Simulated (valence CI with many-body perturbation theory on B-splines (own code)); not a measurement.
Energy levels of Cm VII

Calculated by valence CI with perturbative core correlation (CI+MBPT): four valence electrons over a frozen Dirac-Fock core [Rn], a basis of 8 s, 8 p, 9 d, 9 f, 6 g, 3 h, 2 i functions for each j, with the one-electron correlation potential Σ1 (screened to all orders), the two-electron term Σ2, the three-electron term Σ3, Breit, model QED; the open f shell's mean field enters the energy denominators; selected single and double excitations, second order for the rest, scaled by the run's own slope (own B-spline code, finite nucleus).

Against measured spectra of neutral and singly charged lanthanides and actinides this method errs by a few hundred cm⁻¹ within a configuration and by up to about 5,000 between configurations. No measured spectrum was set against this ion. As an estimate, terms of the open shell hold to a few per cent of their energy, and close levels can change places. Core correlation moves these levels by up to 5000 cm⁻¹, and in measured spectra 5 to 20 % of such shifts remained as error; rates that hang on mixing are uncertain with them. Among the levels kept, up to 370 cm⁻¹ of a level comes from second order outside the variational space, and about a tenth of that is noise between levels of different J, which matters for small intervals. Only levels of the ground parity were solved; by the run's estimate the other parity begins above the list, which can be wrong where configurations are misplaced.

Levels 46 to 64 of 64, with energies above the lowest level, (5f5/2^4) J=4. "Leading %" is the weight of the configuration and term that name the level; weights of strongly mixed levels are sums over their largest components and can fall short. In the jj column 3d3/2^4 stands for four electrons in 3d with j = 3/2.

| No. | Configuration | Term | J | E (cm⁻¹) | Leading % | Leading jj | g | Second component |
| --- | --- | --- | --- | --- | --- | --- | --- | --- |
| 46 | 5f4 | 3M | 10 | 43721 | 77 | 5f5/2^2 5f7/2^2 (75 %) | 1.077 | 22 % 5f4 1N |
| 47 | 5f4 | 3K | 6 | 44516 | 43 | 5f5/2^3 5f7/2 (47 %) | 1.007 | 16 % 5f4 1I |
| 48 | 5f4 | 3F | 2 | 44779 | 40 | 5f5/2 5f7/2^3 (78 %) | 1.141 | 34 % 5f4 3P |
| 49 | 5f4 | 3I | 5 | 44929 | 35 | 5f5/2 5f7/2^3 (53 %) | 1.062 | 27 % 5f4 3G |
| 50 | 5f4 | 3D | 1 | 45514 | 57 | 5f5/2 5f7/2^3 (95 %) | 0.796 | 34 % 5f4 3P |
| 51 | 5f4 | 3H | 5 | 45621 | 59 | 5f5/2^2 5f7/2^2 (86 %) | 1.065 | 20 % 5f4 3G |
| 52 | 5f4 | 3H | 4 | 46075 | 45 | 5f5/2^3 5f7/2 (53 %) | 0.943 | 23 % 5f4 1G |
| 53 | 5f4 | 3F | 3 | 46577 | 57 | 5f5/2 5f7/2^3 (71 %) | 1.136 | 22 % 5f4 3D |
| 54 | 5f4 | 3G | 3 | 47679 | 57 | 5f5/2^2 5f7/2^2 (48 %) | 0.954 | 16 % 5f4 3F |
| 55 | 5f4 | 3L | 9 | 47907 | 64 | 5f5/2 5f7/2^3 (98 %) | 1.074 | 36 % 5f4 3M |
| 56 | 5f4 | 3H | 6 | 49267 | 37 | 5f5/2 5f7/2^3 (45 %) | 1.044 | 26 % 5f4 3I |
| 57 | 5f4 | 3G | 4 | 49646 | 55 | 5f5/2^2 5f7/2^2 (64 %) | 1.036 | 15 % 5f4 1G |
| 58 | 5f4 | 3P | 0 | 49896 | 51 | 5f5/2^2 5f7/2^2 (66 %) |  | 30 % 5f4 5D |
| 59 | 5f4 | 3F | 2 | 50728 | 64 | 5f5/2^2 5f7/2^2 (54 %) | 0.850 | 20 % 5f4 1D |
| 60 | 5f4 | 3G | 5 | 51110 | 58 | 5f5/2 5f7/2^3 (49 %) | 1.129 | 33 % 5f4 3H |
| 61 | 5f4 | 3I | 5 | 51351 | 54 | 5f5/2^2 5f7/2^2 (46 %) | 0.951 | 30 % 5f4 3H |
| 62 | 5f4 | 3K | 7 | 51726 | 67 | 5f5/2^2 5f7/2^2 (85 %) | 1.050 | 28 % 5f4 3I |
| 63 | 5f4 | 1G | 4 | 51799 | 42 | 5f5/2 5f7/2^3 (56 %) | 1.002 | 29 % 5f4 3H |
| 64 | 5f4 | 3K | 8 | 52502 | 60 | 5f5/2^2 5f7/2^2 (92 %) | 1.073 | 39 % 5f4 1L |

Where two levels of one J and parity lie close, their mixing, g and order are uncertain.

The calculation behind this took 9.4 min on one thread of Intel Xeon at 2.3 GHz. The host was shared with other jobs, which can slow a run.
